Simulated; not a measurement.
`C=C[SiH2][SiH3]` + NH₃ → `C=C[SiH2]N` + SiH₄  (cleavage of the Si–Si bond)

Calculated with an electronic-structure code (gas phase, PBE0-D4/def2-TZVP geometries, no zero-point term in ΔE). CBS: MP2 limit from def2 TZ/QZ plus the TZ coupled-cluster correction, frozen cores. This one scheme is used for every species. Functionals use def2-TZVPP. HSE06 is defined as in plane-wave codes. One conformer a species, not always the lowest.

```
             level  ΔE (kcal/mol)  difference from CCSD(T)/CBS
       LDA (SPW92)           -8.9                          2.2
         r2SCAN-D4          -10.1                          1.0
          HSE06-D4           -8.2                          2.9
           ωB97M-V          -12.7                         -1.6
              PBE0           -8.6                          2.5
  CCSD(T)/def2-SVP          -11.2                         -0.1
   CCSD/def2-TZVPP          -12.0                         -0.9
CCSD(T)/def2-TZVPP          -11.3                         -0.2
      HF/CBS(def2)          -16.2                         -5.1
     MP2/CBS(def2)          -12.7                         -1.6
       CCSD(T)/CBS          -11.1                            0
```

Largest T1 diagnostic among the species: 0.013.

In def2-TZVPP, CCSD(T) changes the Hartree–Fock value by +4.6 kcal/mol (the triples alone add +0.7 kcal/mol) and MP2 changes it by +3.1 kcal/mol. Leaving LDA and LC-ωPBE aside and taking each functional with its dispersion term where it has one, the values, not all of them listed here, spread over 6.2 kcal/mol, from CAM-B3LYP-D4 to PBE-D4. LDA lies −1.7 kcal/mol from PBE without D4.

CCSD(T)/CBS has its own doubt, a few kJ/mol and more with outer-core shells, so smaller differences from it don't rank the levels.

Wall times of runs on species here (4 to 12 atoms): LC-wPBE/def2-TZVPP single point, 0.75 s on 2 threads; PBE-D4/def2-TZVPP single point (4 runs), 0.6 to 6 s each on 2 to 4 threads; wB97M-V/def2-TZVPP single point (4 runs), 1.9 to 27 s each on 2 to 4 threads; PBE0-D4/def2-TZVP vibrational analysis (4 runs), 7.5 s to 5.3 min each on 2 to 4 threads. The processor was AMD EPYC 7R13 (where recorded). Some hosts were shared with other jobs. The program was a development build.
